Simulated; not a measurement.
`BCOCO` + NH₃ → `BN` + `COCO`  (ligand exchange at a B–C bond)

Isolated molecules relaxed with PBE0-D4/def2-TZVP; ΔE leaves out vibrations. CCSD(T)/CBS adds triple-zeta CCSD(T) − MP2 to the extrapolated MP2 energy (def2 sets, frozen cores). This one scheme is used for every species. Functionals use def2-TZVPP. One conformer a species, not always the lowest.

Is it downhill or uphill in electronic energy at CCSD(T)/CBS, and by how much? (Best estimate.)

Computed: Downhill: ΔE = -141.9 kJ/mol.

What do these levels give: PBE-D4, r2SCAN-D4, ωB97X-V, PBE, PBE0, MP2/def2-TZVPP, CCSD/def2-TZVPP, CCSD(T)/def2-TZVPP, SCS-MP2/def2-QZVPP, HF/CBS(def2), MP2/CBS(def2), CCSD/CBS(def2)? (Estimate.)

The program gave: PBE-D4 -143.4, r2SCAN-D4 -143.6, ωB97X-V -142.0, PBE -145.0, PBE0 -144.5, MP2/def2-TZVPP -146.0, CCSD/def2-TZVPP -143.9, CCSD(T)/def2-TZVPP -144.6, SCS-MP2/def2-QZVPP -144.9, HF/CBS(def2) -144.8, MP2/CBS(def2) -143.3, CCSD/CBS(def2) -141.2 kJ/mol.

Largest T1 diagnostic among the species: 0.012.

Wall-clock times of runs on species here: CCSD(T)/def2-QZVPP single point (3 runs), 10 to 31 s each. They ran on 2 threads of AMD EPYC 7R13 (where recorded), plus one NVIDIA H100 GPU for one of the runs. Some shared hosts and GPUs; development build.
